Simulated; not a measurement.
Isolated molecules relaxed with PBE0-D4/def2-TZVP; ΔE leaves out vibrations. CCSD(T)/CBS is the MP2 limit (def2-TZVPP, def2-QZVPP) plus CCSD(T) − MP2 in def2-TZVPP, frozen cores. This one scheme is used for every species. DFT in def2-TZVPP. Triplets are unrestricted, without spin–orbit coupling. Each species was taken in one conformer, which may not be the lowest.

`CSC[SiH3]` → `[CH2]` (triplet) + `[SiH3]CS`  (formal loss of a carbene)

```
         level  ΔE (kJ/mol)
    r2SCANh-D4        409.0
  CAM-B3LYP-D4        428.4
        B2PLYP        422.9
       r2SCAN0        404.4
         BHLYP        405.6
MP2/def2-TZVPP        434.4
 HF/def2-QZVPP        284.4
  HF/CBS(def2)        284.5
```

Question: What does CCSD(T)/CBS give? (Estimate.)

Answer: the program gave: +432.4 kJ/mol. The listed levels differ from it by -23.4, -4.0, -9.5, -28.0, -26.8, 2.0, -148.0, -147.9 kJ/mol.

Largest T1 diagnostic among the species: 0.011.

Leaving LDA and LC-ωPBE aside and taking each functional with its dispersion term where it has one, the values, not all of them listed here, spread over 36.6 kJ/mol, from r2SCAN0-D4 to ωB97X-V. LDA lies +68.7 kJ/mol from PBE without D4. From PBE to PBE0 (25 % exact exchange), in def2-TZVPP and without D4, ΔE moves by −8.5 kJ/mol. The D4 term adds +9.8 kJ/mol with B3LYP and +5.3 kJ/mol with PBE0; it sums over pairs of atoms, weighted by their polarisabilities, and B3LYP, whose exchange is more repulsive, gets the larger term.

CCSD(T)/CBS has its own doubt, a few kJ/mol and more with outer-core shells, so smaller differences from it don't rank the levels.

B3LYP here is the variant with VWN-RPA as its local correlation; programs differ in this.

Wall times of runs on species here (3 to 12 atoms): LC-wPBE/def2-TZVPP single point (3 runs), 0.55 to 3 s each; CAM-B3LYP-D4/def2-TZVPP single point (3 runs), 0.51 to 3.5 s each; r2SCAN0-D4/def2-TZVPP single point (3 runs), 0.81 to 5.5 s each; wB97X-V/def2-TZVPP single point (3 runs), 0.96 to 9.5 s each; MP2/def2-QZVPP single point (2 runs), 20 to 23 s each; PBE0-D4/def2-TZVP vibrational analysis (3 runs), 1.9 s to 2.2 min each. They ran on 2 to 4 threads of various AMD EPYC and Arm Neoverse processors. The hosts were shared, and the program was a development build.
